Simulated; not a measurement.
Results of the Gaussian-basis code of the program.

A structure relaxed at PBE0-D4/def2-TZVP, charge 0, multiplicity 1:

```
atom   x (Å)   y (Å)   z (Å)
  C1   0.365   0.118  -0.665
  B2  -0.167  -0.173   0.763
  F3   0.628  -0.494   1.759
  I4  -2.263  -0.061   1.226
  H5  -0.151  -0.500  -1.404
  H6   0.145   1.156  -0.936
  H7   1.442  -0.046  -0.743
```

Problem. Give its formula and SMILES.

Solution. CH3BFI, `CB(F)I`.

Problem. Summarise the bond lengths by kind.

Solution. 1 × B–C 1.551 Å; 3 × C–H 1.092 to 1.095 Å; 1 × B–F 1.315 Å; 1 × B–I 2.149 Å.

Wall-clock times of runs on this molecule (7 atoms): PBE0-D4/def2-TZVP relaxation, 2.2 min; PBE0-D4/def2-TZVP vibrational analysis, 2.4 min. They ran on 2 threads (processor not recorded). The program was a development build.
